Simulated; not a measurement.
The numbers below are computed, except where a source is named.
Species: Sg+. Configuration: [Rn] 5f14 6d3 7s1 7d1 (not the ground configuration). Level of theory: Dirac Kohn-Sham, PBEsol, spin-unpolarised, spherical densities, finite nucleus; open shells fill j = l - 1/2 first; Fermi nuclear charge, rms radius 5.97 fm (estimated from 0.836 A^(1/3) + 0.57 fm) (a radial shooting solver on a logarithmic mesh with Libxc functionals).

Normalised radial functions P(r) = r R(r) (large component), r in bohr:

r,5f7/2,7s1/2,6d5/2
0.000662,0.0000,0.0342,0.0000
0.001105,0.0000,0.0446,0.0000
0.001843,0.0000,0.0552,0.0001
0.003051,0.0000,0.0622,0.0002
0.005091,0.0000,0.0582,0.0009
0.008495,0.0002,0.0313,0.0034
0.01406,0.0011,-0.0242,0.0120
0.02346,0.0065,-0.0835,0.0384
0.03884,0.0327,-0.0614,0.0966
0.06481,0.1353,0.0809,0.1638
0.1081,0.3947,0.0827,0.0907
0.179,0.6447,-0.1587,-0.1751
0.2987,0.2262,0.0596,-0.1053
0.4945,-0.8330,0.1598,0.3273
0.8251,-1.1252,-0.3568,-0.0150
1.377,-0.5530,0.1185,-0.6751
2.279,-0.1260,0.7162,-0.6668
3.803,-0.0100,0.4056,-0.2596
6.345,-0.0001,0.0550,-0.0340
10.5,0.0000,0.0011,-0.0008
17.53,0.0000,0.0000,0.0000

5f7/2: eigenvalue -40.310 eV, 1 radial node at r = 0.335 bohr, <r> = 0.877 bohr, 90 % of the charge inside 1.36 bohr. 7s1/2: eigenvalue -17.089 eV, 6 radial nodes at r = 0.0116, 0.0498, 0.129, 0.279, 0.574, 1.28 bohr, <r> = 2.71 bohr, 90 % of the charge inside 3.88 bohr. 6d5/2 (empty): eigenvalue -14.601 eV, 3 radial nodes at r = 0.130, 0.336, 0.817 bohr, <r> = 2.15 bohr, 90 % of the charge inside 3.25 bohr.

Cost: the run behind this took 0.21 s on one thread of AMD EPYC 7R43. The host was shared with other jobs.
